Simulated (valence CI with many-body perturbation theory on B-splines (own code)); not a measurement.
Bh25+: calculated level list

Calculated by valence CI with perturbative core correlation (CI+MBPT): four valence electrons over a frozen Dirac-Fock core [Xe] 4f14 5d10, radial functions for each j: 8 s, 8 p, 9 d, 9 f, 6 g, 3 h, 2 i, with the one-electron correlation potential Σ1 (screened to all orders), the two-electron term Σ2, the three-electron term Σ3, Breit, model QED; selected single and double excitations, second order for the rest (own B-spline code, finite nucleus).

No measured spectrum was set against this ion. As an estimate, terms of the open shell hold to a few per cent of their energy, and close levels can change places; configurations with another count of f electrons can be misplaced by thousands of cm⁻¹. Core correlation moves these levels by up to 21000 cm⁻¹, and in measured spectra 5 to 20 % of such shifts remained as error; rates that hang on mixing are uncertain with them. The start configuration was taken from a lighter ion of the sequence.

Levels 1 to 45 of 66, with energies above the lowest level, (5f5/2^2 6s^2) J=4. "Leading %" is the weight of the configuration and term that name the level; weights of strongly mixed levels are sums over their largest components and can fall short. In the jj column 3d3/2^4 stands for four electrons in 3d with j = 3/2. Lifetimes count E1, E2, E3, M1 and M2 decay at the calculated energies, and are blank where another channel may lead or the interval is too uncertain; long ones can be off by a factor of two.

```tsv
No.	Configuration	Term	J	E (cm⁻¹)	Leading %	Lifetime	Leading jj
1	5f2 6s2	3H	4	0.0	80		5f5/2^2 6s^2 (98 %)
2	5f3 6s	5I°	4	12638	71	7.96 ms	5f5/2^3 6s (92 %)
3	5f2 6s2	3F	2	13457	71	612 s	5f5/2^2 6s^2 (95 %)
4	5f3 6s	5I°	5	23659	43	4.10 ms	5f5/2^3 6s (88 %)
5	5f3 6s	5F°	1	38577	49	121 μs	5f5/2^3 6s (90 %)
6	5f3 6s	5F°	2	43239	29	111 μs	5f5/2^3 6s (90 %)
7	5f2 6s2	3H	5	45936	98	393 μs	5f5/2 5f7/2 6s^2 (98 %)
8	5f2 6s2	3P	0	50305	76	10.5 ms	5f5/2^2 6s^2 (92 %)
9	5f3 6s	5G°	2	52472	59	3.91 ms	5f5/2^3 6s (87 %)
10	5f2 6s2	1G	4	53777	43	205 μs	5f5/2 5f7/2 6s^2 (98 %)
11	5f2 6s2	3F	3	53869	98	669 μs	5f5/2 5f7/2 6s^2 (98 %)
12	5f3 6s	5I°	6	58061	77	561 μs	5f5/2^2 5f7/2 6s (92 %)
13	5f3 6s	5G°	3	58919	32	163 μs	5f5/2^3 6s (82 %)
14	5f3 6s	5I°	5	61736	49	444 μs	5f5/2^2 5f7/2 6s (85 %)
15	5f2 6s2	3H	6	70669	50	1.41 ms	5f5/2 5f7/2 6s^2 (83 %)
16	5f4	5I	4	71606	51	256 μs	5f5/2^4 (88 %)
17	5f3 6s	3G°	4	71991	33	86.6 μs	5f5/2^2 5f7/2 6s (92 %)
18	5f2 6s2	3P	2	73257	47	247 μs	5f5/2 5f7/2 6s^2 (93 %)
19	5f3 6s	5F°	2	74430	38	135 μs	5f5/2^2 5f7/2 6s (94 %)
20	5f3 6s	5F°	3	75380	51	94.8 μs	5f5/2^2 5f7/2 6s (96 %)
21	5f3 6s	3I°	5	77202	43	153 μs	5f5/2^2 5f7/2 6s (99 %)
22	5f3 6s	5I°	7	77540	57	3.52 ms	5f5/2^2 5f7/2 6s (75 %)
23	5f2 6s2	3P	1	82720	98	96.3 μs	5f5/2 5f7/2 6s^2 (98 %)
24	5f3 6s	5F°	1	85367	30	20.2 μs	5f5/2^2 5f7/2 6s (91 %)
25	5f3 6s	3K°	6	85543	57	357 μs	5f5/2^2 5f7/2 6s (96 %)
26	5f3 6s	5F°	4	85839	43	34.3 μs	5f5/2^2 5f7/2 6s (86 %)
27	5f3 6s	3F°	2	87053	27	16.6 μs	5f5/2^2 5f7/2 6s (87 %)
28	5f3 6s	3G°	3	89317	44	101 μs	5f5/2^2 5f7/2 6s (89 %)
29	5f3 6s	5G°	4	89458	58	120 μs	5f5/2^2 5f7/2 6s (90 %)
30	5f4	3F	2	90276	35	10.5 μs	5f5/2^4 (95 %)
31	5f3 6s	3K°	8	90732	43	19.7 ms	5f5/2^2 5f7/2 6s (76 %)
32	5f3 6s	5D°	0	94104	68	944 μs	5f5/2^2 5f7/2 6s (100 %)
33	5f3 6s	5G°	3	94910	22	30.2 μs	5f5/2^2 5f7/2 6s (88 %)
34	5f3 6s	5D°	2	98429	45	49.4 μs	5f5/2^2 5f7/2 6s (98 %)
35	5f3 6s	3L°	7	98666	50	1.68 ms	5f5/2^2 5f7/2 6s (95 %)
36	5f3 6s	5D°	1	100160	42	70.4 μs	5f5/2^2 5f7/2 6s (98 %)
37	5f3 6s	3H°	5	100630	29	13.1 μs	5f5/2^2 5f7/2 6s (79 %)
38	5f3 6s	3H°	6	100750	40	31.3 μs	5f5/2^2 5f7/2 6s (86 %)
39	5f2 6s2	3F	4	103370	57	165 μs	5f7/2^2 6s^2 (98 %)
40	5f2 6s2	1I	6	104590	50	205 μs	5f7/2^2 6s^2 (83 %)
41	5f3 6s	3G°	3	105170	50	23.1 μs	5f5/2^2 5f7/2 6s (96 %)
42	5f4	5I	5	105910	76	255 μs	5f5/2^3 5f7/2 (92 %)
43	5f3 6s	3I°	5	109330	38	18.7 μs	5f5/2^2 5f7/2 6s (80 %)
44	5f3 6s	3D°	1	109520	60	3.06 μs	5f5/2^2 5f7/2 6s (88 %)
45	5f3 6s	3D°	2	110300	32	31.0 μs	5f5/2^2 5f7/2 6s (76 %)
```

Where two levels of one J and parity lie close, their mixing, g and order are uncertain.

The ionisation energy to 5f2 6s 4H_7/2 of the next ion comes out as 623.29 eV. All 66 levels together are meant to be complete up to 134570 cm⁻¹.

The calculation behind this took 8 min on one thread of Arm Neoverse V1. The host was shared with other jobs.
